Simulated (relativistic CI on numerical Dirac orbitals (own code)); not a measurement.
**Forbidden lines of Ac⁷²⁺**

Computed by Dirac-Coulomb-Breit CI, orbitals from a KLI potential per configuration, QED by a radiative potential, unscaled Slater integrals (own radial code, finite nucleus).

Configuration list (outside the closed core [Ne]): 3s²3p⁵, 3s²3p⁴3d, 3s3p⁶, 3s3p⁵3d, 3s3p⁴3d², 3p⁶3d, 3s²3p³3d4p, 3s²3p⁴4s, 3s3p⁴3d4s, 3p⁶4s, 3s²3p⁴4p, 3p⁶4p, 3s²3p⁴4d, 3s²3p⁴4f, 3s3p⁵4s, 3p⁵3d4p, 3s3p⁵4p, 3s3p⁵4d, 3s3p⁵4f, 3s²3p⁴5s, 3s²3p⁴5p, 3s²3p³4s4p, 3s²3p⁴5d, 3s²3p⁴5f, 3s²3p⁴5g, 3s3p⁴4s², 3s3p⁵5s, 3s3p⁵5p, 3s²3p³3d², 3s²3p²3d³, 3s3p³3d³, 3s²3p²3d²4s, 3s²3p²3d²4p, 3s²3p²3d²4d, 3p⁵3d², 3p⁴3d³, 3p⁴3d²4s, 3p⁴3d²4p, 3p⁴3d²4d, 3s²3p³3d4s, 3s3p³3d²4s, 3s²3p²3d4s², 3s²3p²3d4s4p, 3s²3p²3d4s4d, 3p⁵3d4s, 3p⁴3d4s², 3p⁴3d4s4p, 3p⁴3d4s4d, 3s²3p³4s², 3s3p³3d4s², 3s²3p²4s²4p, 3s²3p²4s²4d, 3s²3p³4p², 3s²3p²3d4p², 3s3p³3d4p², 3s²3p²4s4p², 3s²3p²4p³, 3s²3p²4p²4d. Double excitations out of closed p, d and f shells are left out; levels of such configurations are missing from the list, as are those of other unlisted configurations, and high levels can miss mixing partners. These lack a partner that the ground configuration has and come out too high: 3s²3p⁴4f, 3s3p⁵4p, 3s3p⁵4d, 3s3p⁵4f, 3s²3p⁴5s.

| λ vac (nm) | Lower | Upper | Type | A (s⁻¹) | E lower (Ry) | E upper (Ry) |
| --- | --- | --- | --- | --- | --- | --- |
| 1.3949 | 3s²3p⁴3d ⁴D7/2 [58] | 3s²3p⁴3d ²D5/2 [344] | M1 | 4.68e+09 | 98.471 | 163.801 |
| 1.3966 | 3s²3p⁴3d ²F7/2 [7] | 3s²3p⁴3d ²F7/2 [69] | M1 | 5.62e+08 | 35.869 | 101.119 |
| 1.3998 | 3s²3p⁴3d ⁴F9/2 [8] | 3s²3p⁴3d ²F7/2 [69] | M1 | 1.95e+09 | 36.021 | 101.119 |
| 1.4229 | 3s²3p⁴3d ²F5/2 [62] | 3s²3p⁴3d ²D5/2 [344] | M1 | 2.93e+09 | 99.756 | 163.801 |
| 1.4264 | 3s²3p⁴3d ²F7/2 [7] | 3s²3p⁴3d ²F5/2 [62] | M1 | 3.62e+09 | 35.869 | 99.756 |
| 1.4288 | 3s²3p⁴3d ²F7/2 [7] | 3s²3p⁴3d ²G9/2 [61] | M1 | 5.23e+08 | 35.869 | 99.647 |
| 1.4322 | 3s²3p⁴3d ⁴F9/2 [8] | 3s²3p⁴3d ²G9/2 [61] | M1 | 2.29e+09 | 36.021 | 99.647 |
| 1.4365 | 3s²3p³3d² ²P°3/2 [42] | 3s²3p³3d² ²P°1/2 [202] | M1 | 2.58e+09 | 78.380 | 141.815 |
| 1.4386 | 3s²3p⁵ ²P°3/2 [1] | 3s²3p⁵ ²P°1/2 [30] | E2 | 3.83e+08 | 0.000 | 63.344 |
| 1.4386 | 3s²3p⁵ ²P°3/2 [1] | 3s²3p⁵ ²P°1/2 [30] | M1 | 5.63e+09 | 0.000 | 63.344 |
| 1.4395 | 3s²3p⁴3d ⁴D5/2 [3] | 3s²3p⁴3d ²G7/2 [53] | M1 | 3.92e+08 | 22.701 | 86.006 |
| 1.4438 | 3s²3p⁴3d ²F7/2 [5] | 3s²3p⁴3d ²G7/2 [53] | E2 | 1.64e+08 | 22.888 | 86.006 |
| 1.4438 | 3s²3p⁴3d ²F7/2 [5] | 3s²3p⁴3d ²G7/2 [53] | M1 | 2.38e+09 | 22.888 | 86.006 |
| 1.4556 | 3s²3p⁴3d ²F7/2 [7] | 3s²3p⁴3d ⁴D7/2 [58] | M1 | 1.70e+09 | 35.869 | 98.471 |
| 1.4559 | 3s²3p⁴3d ⁴D5/2 [3] | 3s²3p⁴3d ⁴F3/2 [48] | M1 | 3.87e+09 | 22.701 | 85.293 |
| 1.4561 | 3s²3p³3d² ⁴G°9/2 [18] | 3s²3p³3d² ⁴H°11/2 [110] | M1 | 3.14e+08 | 59.030 | 121.613 |
| 1.4577 | 3s²3p⁴3d ²P1/2 [9] | 3s²3p⁴3d ²P3/2 [60] | M1 | 2.47e+09 | 36.872 | 99.387 |
| 1.4592 | 3s²3p⁴3d ⁴F9/2 [8] | 3s²3p⁴3d ⁴D7/2 [58] | M1 | 2.26e+09 | 36.021 | 98.471 |
| 1.4594 | 3s²3p³3d² ²H°11/2 [24] | 3s²3p³3d² ²I°13/2 [118] | E2 | 1.49e+08 | 60.697 | 123.137 |
| 1.4594 | 3s²3p³3d² ²H°11/2 [24] | 3s²3p³3d² ²I°13/2 [118] | M1 | 8.94e+08 | 60.697 | 123.137 |
| 1.4621 | 3s²3p⁴3d ²D5/2 [10] | 3s²3p⁴3d ²F7/2 [69] | M1 | 5.91e+08 | 38.794 | 101.119 |
| 1.4748 | 3s²3p³3d² ⁴G°11/2 [35] | 3s²3p³3d² ⁴H°13/2 [170] | E2 | 1.36e+08 | 73.964 | 135.755 |
| 1.4748 | 3s²3p³3d² ⁴G°11/2 [35] | 3s²3p³3d² ⁴H°13/2 [170] | M1 | 9.04e+08 | 73.964 | 135.755 |
| 1.4798 | 3s²3p⁴3d ²D5/2 [10] | 3s²3p⁴3d ²D5/2 [64] | M1 | 1.42e+09 | 38.794 | 100.376 |
| 1.4861 | 3s²3p⁴3d ²D5/2 [12] | 3s²3p⁴3d ²F7/2 [69] | M1 | 1.75e+08 | 39.802 | 101.119 |
| 1.4920 | 3s²3p³3d² ²P°3/2 [42] | 3s²3p³3d² ²D°3/2 [184] | M1 | 2.72e+09 | 78.380 | 139.457 |
| 1.4948 | 3s²3p⁴3d ²D5/2 [10] | 3s²3p⁴3d ²F5/2 [62] | M1 | 1.96e+09 | 38.794 | 99.756 |
| 1.4952 | 3s²3p⁴3d ²P3/2 [11] | 3s²3p⁴3d ²D5/2 [64] | M1 | 1.65e+09 | 39.429 | 100.376 |
| 1.4959 | 3s²3p³3d² ²H°11/2 [24] | 3s²3p³3d² ⁴H°11/2 [110] | M1 | 8.05e+08 | 60.697 | 121.613 |
| 1.5039 | 3s²3p⁴3d ²D5/2 [10] | 3s²3p⁴3d ²P3/2 [60] | M1 | 7.06e+08 | 38.794 | 99.387 |
| 1.5044 | 3s²3p⁴3d ²D5/2 [12] | 3s²3p⁴3d ²D5/2 [64] | M1 | 4.99e+08 | 39.802 | 100.376 |
| 1.5064 | 3s²3p⁴3d ²D3/2 [6] | 3s²3p⁴3d ⁴F3/2 [48] | M1 | 1.56e+09 | 24.800 | 85.293 |
| 1.5087 | 3s²3p³3d² ⁴F°9/2 [38] | 3s²3p³3d² ⁴H°13/2 [170] | E2 | 8.47e+07 | 75.354 | 135.755 |
| 1.5128 | 3s²3p³3d² ²G°9/2 [29] | 3s²3p³3d² ²I°13/2 [118] | E2 | 7.59e+07 | 62.899 | 123.137 |
| 1.5152 | 3s²3p³3d² ⁴G°11/2 [35] | 3s²3p³3d² ⁶F°11/2 [164] | M1 | 2.87e+09 | 73.964 | 134.107 |
| 1.5198 | 3s²3p⁴3d ²P3/2 [11] | 3s²3p⁴3d ²P3/2 [60] | M1 | 1.23e+09 | 39.429 | 99.387 |
| 1.5270 | 3s²3p⁴3d ²D5/2 [10] | 3s²3p⁴3d ⁴D7/2 [58] | M1 | 4.76e+08 | 38.794 | 98.471 |
| 1.5510 | 3s²3p³3d² ⁴F°9/2 [38] | 3s²3p³3d² ⁶F°11/2 [164] | M1 | 2.01e+09 | 75.354 | 134.107 |
| 1.5520 | 3s²3p³3d² ²G°9/2 [29] | 3s²3p³3d² ⁴H°11/2 [110] | M1 | 7.33e+08 | 62.899 | 121.613 |
| 1.5532 | 3s²3p⁴3d ²D5/2 [12] | 3s²3p⁴3d ⁴D7/2 [58] | M1 | 1.53e+09 | 39.802 | 98.471 |
| 6.5119 | 3s²3p⁴3d ²D3/2 [6] | 3s²3p⁴3d ²D5/2 [10] | M1 | 3.35e+07 | 24.800 | 38.794 |
| 6.9207 | 3s²3p⁴3d ⁴D5/2 [3] | 3s²3p⁴3d ²F7/2 [7] | M1 | 2.54e+07 | 22.701 | 35.869 |
| 6.9386 | 3s²3p⁴3d ²F7/2 [5] | 3s²3p⁴3d ⁴F9/2 [8] | M1 | 3.24e+07 | 22.888 | 36.021 |
| 7.0201 | 3s²3p⁴3d ²F7/2 [5] | 3s²3p⁴3d ²F7/2 [7] | M1 | 8.08e+06 | 22.888 | 35.869 |
| 488.65 | 3s²3p⁴3d ⁴D5/2 [3] | 3s²3p⁴3d ²F7/2 [5] | M1 | 5.82e+01 | 22.701 | 22.888 |

Terms are leading LS components. Brackets give the number of a level in order of energy, since labels repeat. The list gives strong lines, with weight on those to low levels, among the lowest 400 of 10102 levels, so that lines to higher ones, which can be the strongest, are missing. Levels whose partners in the same complex of configurations lie outside the list can be far off, and so can their lines. Rates are taken at the computed energies, electric ones in the length gauge.

At this charge energies of transitions that change n are usually good to better than 1 %, and those within a shell (Δn = 0) to a few per cent.

LS names give the leading component of a level, which can be under half, so a name can repeat, a term be missing and a line seem to break the LS rules.

Cost: the calculation behind this took 12 s (wall time) on one thread of Intel Xeon 6975P-C (Granite Rapids). The host was shared with other jobs, which can slow a run.
